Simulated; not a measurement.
Values are calculated unless marked as measured or tabulated.
Li2+, configuration 1s1.

Code: a radial shooting solver on a logarithmic mesh with Libxc functionals. Model: Dirac Kohn-Sham, PBEsol, spin-unpolarised, spherical densities, finite nucleus; Fermi nuclear charge, rms radius 2.444 fm.

Energy parts (Ry):
part                     energy
total                  -8.61974
kinetic                 8.58192
electron-nucleus      -17.57563
Hartree                 1.81978
exchange-correlation   -1.44581

Orbitals (lengths in bohr, moments of r in powers of bohr; r(max) is where P^2 peaks; r(90%) holds 90 % of the orbital's charge):
orbital	occ.	eigenvalue (Ry)	r(max)	<1/r>	r(90%)	<r^2>	small-component weight
1s1/2	1	-7.20917	0.3383	2.929	0.923	0.3592	1.14e-04

The highest occupied level is 1s1/2 at -98.086 eV. The electron density at the nucleus is 8.285 e/bohr^3. The density falls to 0.001 e/bohr^3 at r = 1.56 bohr. Summed over all electrons, <r^2> = 0.3592 bohr^2, which gives a Langevin (diamagnetic) susceptibility term of -0.285 x 10^-6 cm^3/mol.

Time and hardware: the calculation behind this took 0.02 s of wall time on one thread (processor not recorded).
